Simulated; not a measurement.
`CC(C)(C)C[Si](F)(F)F` + H₂ → `C[Si](F)(F)F` + `CC(C)C`  (hydrogenolysis of a C–C bond)

Computed with an electronic-structure code on PBE0-D4/def2-TZVP structures; ΔE is electronic, products minus reactants. CCSD(T)/CBS adds triple-zeta CCSD(T) − MP2 to the extrapolated MP2 energy (def2 sets, frozen cores). This one scheme is used for every species. DFT in def2-TZVPP. Each species was taken in one conformer, which may not be the lowest.

| level | ΔE (kcal/mol) |
| --- | --- |
| BHLYP-D4 | -17.5 |
| HF/CBS(def2) | -25.5 |

What does CCSD(T)/CBS give? (An estimate is asked.)

The calculation gave: -15.3 kcal/mol. The listed levels differ from it by -2.2, -10.2 kcal/mol.

Largest T1 diagnostic among the species: 0.011.

In def2-TZVPP, CCSD(T) changes the Hartree–Fock value by +10.0 kcal/mol (the triples alone add +1.8 kcal/mol) and MP2 changes it by +11.4 kcal/mol. From r2SCAN to r2SCAN0 (25 % exact exchange), in def2-TZVPP and without D4, ΔE moves by −0.8 kcal/mol. Leaving LDA and LC-ωPBE aside and taking each functional with its dispersion term where it has one, the values, not all of them listed here, spread over 5.7 kcal/mol, from B2PLYP to revPBE-D4. LDA lies +5.6 kcal/mol from PBE without D4.

CCSD(T)/CBS has its own doubt, a few kJ/mol and more with outer-core shells, so smaller differences from it don't rank the levels.

Wall times of runs on species here (2 to 20 atoms): revPBE-D4/def2-TZVPP single point (4 runs), 0.1 to 2.7 s each on 2 to 4 threads, plus one NVIDIA H100 GPU for one of the runs; PBE0-D4/def2-TZVP vibrational analysis (3 runs), 0.15 to 83 s each on 2 to 4 threads. They ran on AMD EPYC 7R13 or Intel Xeon 6975P-C (where recorded). Some hosts and some GPUs were shared, so the times are rough. The program was a development build.
